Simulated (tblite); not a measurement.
Start geometry of `[CH2]COC(F)(F)F` [radical] from a force field or distance geometry (Å):
```
atom  x, y, z in Å
C1     1.918    0.300    0.277
C2     0.582   -0.322    0.032
O3    -0.370    0.701    0.058
C4    -1.668    0.176   -0.163
F5    -1.728   -0.461   -1.338
F6    -1.981   -0.707    0.821
F7    -2.571    1.171   -0.148
H8     2.084    1.347    0.026
H9     2.763   -0.312    0.561
H10    0.593   -0.836   -0.923
H11    0.383   -1.054    0.835
```

Task: What comes out of this run: GFN2-xTB geometry optimisation, gas phase in tblite 0.8.0?

Result: 
```
atom  x, y, z in Å
C1     1.9253    0.3158    0.2411
C2     0.6296   -0.3477    0.0700
O3    -0.4077    0.6518    0.0140
C4    -1.6262    0.1984   -0.1729
F5    -1.7901   -0.4594   -1.3401
F6    -2.0364   -0.6755    0.7701
F7    -2.4891    1.2041   -0.1706
H8     1.9814    1.3829    0.2249
H9     2.8049   -0.2819    0.3586
H10    0.5989   -0.9456   -0.8595
H11    0.4148   -1.0401    0.9028
```

The energy falls by 26.8 kJ/mol over 46 L-BFGS steps, the largest force on an atom goes from 3.42 to 0.010 eV/Å, and the atoms move by 0.117 Å rms after alignment. The bond that changes most is O3–C4 (ends: oxygen bonded to 2 C; carbon bonded to 3 F and O), which shortens by 0.104 Å. Bonds longer at the end by more than 0.005 Å: 3 of 10; shorter: 6. Among the angles that change most is C2–O3–C4, from 110.5° to 115.7°. Among the dihedrals that turn most is H8–C1–C2–O3, from -25° to -5°. Rotational constants go from 5072, 1701, 1672 to 5185, 1713, 1670 MHz. The orientation of the end geometry is arbitrary; only internal coordinates are fixed.

On one thread of an Arm Neoverse V2, shared host with 96 logical CPUs at a one-minute load of 76, this took 0.15 s.

Its GFN2-xTB frequencies are all real (lowest 50 cm⁻¹).

One conformer stands for the species.

These are computed values.
